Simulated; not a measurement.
Task: Mc I, configuration [Rn] 5f14 6d10 7s2 7p3 (a chosen configuration; the ground configuration is not known). All-electron calculation, scalar-relativistic Kohn-Sham, PBE, spin-unpolarised, spherical densities, finite nucleus; Fermi nuclear charge, rms radius 6.1 fm (estimated from 0.836 A^(1/3) + 0.57 fm). Program: a radial shooting solver on a logarithmic mesh with Libxc functionals. Some entries of the table are withheld. Estimate them.

| orbital | occ. | eigenvalue (eV) | r(max) (bohr) | <r^2> (bohr^2) |
|---|---|---|---|---|
| 1s | 2 | -206853.4 | 0.004877 | 0.0001275 |
| 2s | 2 | -42694.46 | 0.03246 | 0.001846 |
| 2p | 6 | -31419.23 | 0.03070 | 0.001988 |
| 3s | 2 | -11523.76 | 0.09458 | 0.01210 |
| 3p | 6 | -8527.932 | 0.1042 | 0.01490 |
| 3d | 10 | -6811.773 | 0.08664 | (1) |
| 4s | 2 | -3341.484 | 0.2100 | 0.05397 |
| 4p | 6 | -2373.526 | 0.2376 | 0.06975 |
| 4d | 10 | -1721.484 | 0.2407 | (2) |
| 4f | 14 | -1130.129 | 0.2023 | 0.06765 |
| 5s | 2 | -894.1534 | 0.4171 | (3) |
| 5p | 6 | -569.8447 | 0.4818 | 0.2809 |
| 5d | 10 | (4) | 0.5289 | 0.3576 |
| 6s | 2 | -176.4410 | 0.8168 | (5) |
| 5f | 14 | (6) | 0.5767 | 0.4972 |
| 6p | 6 | -85.8857 | 0.9941 | 1.296 |
| 6d | 10 | -21.7435 | 1.252 | 2.468 |
| 7s | 2 | -18.4625 | 1.806 | 4.740 |
| 7p | 3 | -4.2275 | 2.649 | 12.47 |

Result: 
(1) 3d <r^2> (bohr^2): 0.01282
(2) 4d <r^2> (bohr^2): 0.07538
(3) 5s <r^2> (bohr^2): 0.2061
(4) 5d eigenvalue (eV): -329.8196
(5) 6s <r^2> (bohr^2): 0.8260
(6) 5f eigenvalue (eV): -111.9661

The run behind this took 0.2 s on one thread (processor not recorded).
